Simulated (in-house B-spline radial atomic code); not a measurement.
# RPA and G0W0 on r2SCAN0: Rn⁷⁺

Configuration [Xe] 4f14 5d10 6s1, highest spin, mean-field start r2SCAN0. Computed with an all-electron radial atomic-structure program (B-spline basis): all electrons, scalar-relativistic (spin-free one-electron X2C), finite nucleus, each spin shell either full or empty, empty states to l = 9 with an (l + 1/2)⁻⁴ tail; G0W0 by contour deformation at full frequency.

Without the two-electron picture change, the correlation of inner shells comes somewhat too large for so heavy an element.

Command:
```bash
python run_gw.py task.json out
```
Settings (radii: box in bohr, nucleus in fm):
```
Z                        86
electrons                79
configuration            [Xe] 4f14 5d10 6s1
hamiltonian              x2c
method                   r2scan0
lmax                     9
rms_radius               5.6915
spin_polarised           True
box_radius               8.41
intervals                65
ion_configuration        [Xe] 4f14 5d10
```

Time taken, with all properties: 39 s on 1 thread of Arm Neoverse N1 (shared host).

Energies (hartree):

```tsv
term	value
mean-field total	-23551.21716
Hartree-Fock functional on these orbitals	-23545.25548
direct second order	-7.927
second-order exchange	1.9688
SOSEX correction	1.8746
```

(1) What is the RPA correlation energy, and what remains with SOSEX?

Quasi-particle levels (eV):

```
  level  occupied  mean field  Σx - vxc     Σc  QP weight     G0W0
  6s up       yes     -100.11     -2.52      ?          ?        ?
5d down       yes     -134.03     -6.85  -0.36      0.969  -141.25
  5d up       yes     -134.57     -6.87  -0.43      0.868  -141.87
6s down        no      -94.51      6.75  -3.12      0.974   -90.89
```

G0W0 = mean field + (Σx - vxc) + Σc, with Σc (partial-wave tail included) taken at the quasi-particle energy. Only the outer levels were computed. Levels of low weight are left out.

(2) Where does G0W0 put 6s up?

(3) What does it cost to remove one electron (to [Xe] 4f14 5d10) by differences of total energies, each species on its own start (correlation terms add to the Hartree-Fock functional)?

Results:

(1) RPA gives -7.1052 hartree (-2.45 eV per electron); RPA + SOSEX gives -5.2306, and the second-order doubles -5.9582 hartree (no singles). SOSEX takes back 26 % of the RPA value.

(2) At -105.06 eV, with Σc = -2.43 eV and a quasi-particle weight of 0.978. The tabulated removal energy is 102 ± 2.1 eV (NIST, tabulated theory); the calculation leaves out spin-orbit coupling, Breit and QED terms, and what these don't explain is the method's own error.

(3) r2SCAN0 104.37 eV, Hartree-Fock functional 102.29 eV, + RPA 104.81 eV, + RPA + SOSEX 104.15 eV, + second order 105.26 eV. Tabulated: 102 ± 2.1 eV (NIST, tabulated theory); the calculation leaves out spin-orbit coupling, Breit and QED terms, and what these don't explain is the method's own error.
